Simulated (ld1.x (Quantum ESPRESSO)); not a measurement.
**PBE TM semilocal dataset for Am (Z = 95), scalar-relativistic all-electron reference.**

ld1.x (Quantum ESPRESSO) 7.5 input, shortened:

```
&input
   title='Am', zed=95., rel=1, dft='PBE', iswitch=3,
   config='[Rn] 5f7 6d0 7s1 7p0'
 /
 &inputp
   pseudotype=1, tm=.true., lloc=0,
   nlcc=.false.
 /
4
6P  2  1   6.00   0.00  2.40  2.40  0.0
6D  3  2   0.00   0.00  3.85  3.85  0.0
5F  4  3   7.00   0.00  0.95  0.95  0.0
6S  1  0   2.00   0.00  1.65  1.65  0.0
 &test
   configts(1)='5f7 6s2 6p6 6d0 7s1 7p0'
 /
```

Occupied shells without a wave of their own: 7s. They enter only through the test configuration that unscreens the potential.

All-electron outer shells of the reference configuration (PBE, scalar-relativistic, ld1.x):

```
shell  level (eV)  outermost node (bohr)  outermost maximum (bohr)
   5p     -239.00                   0.39                      0.67
   5d     -117.42                   0.41                      0.75
   6s      -57.16                   0.73                      1.26
   6p      -29.20                   0.83                      1.52
   7s       -9.03                   1.65                      3.27
   5f       -8.81                   0.41                      0.96
   6d       -6.73                   1.01                      2.33
   7p       -5.08                   2.11                      4.46
```

Question: Estimate the cutoffs (Ry, on a coarse ladder) from which the occupation-weighted sum of valence levels, in a spherical-Bessel basis at the reference potential, stays within 10 and 1 mRy of its value at 400 Ry.

Answer: 200 Ry and 260 Ry.

Question: Which valence shell sets the plane-wave cutoff?

Answer: 5f: its level needs 230 Ry to come within 1 mRy, against 90 Ry for 6s.

Its largest configuration-test error is +309 meV (5f6 6s2 6p6 6d0 7s2 7p0). 1 of 7 tests not solved or not reliable. Not counted: 5f7 6s2 6p6 6d0 7s0 7p1 (solver errors, printed error -2.2 eV).

The run behind this took 4.1 s of wall time on one thread (processor not recorded).
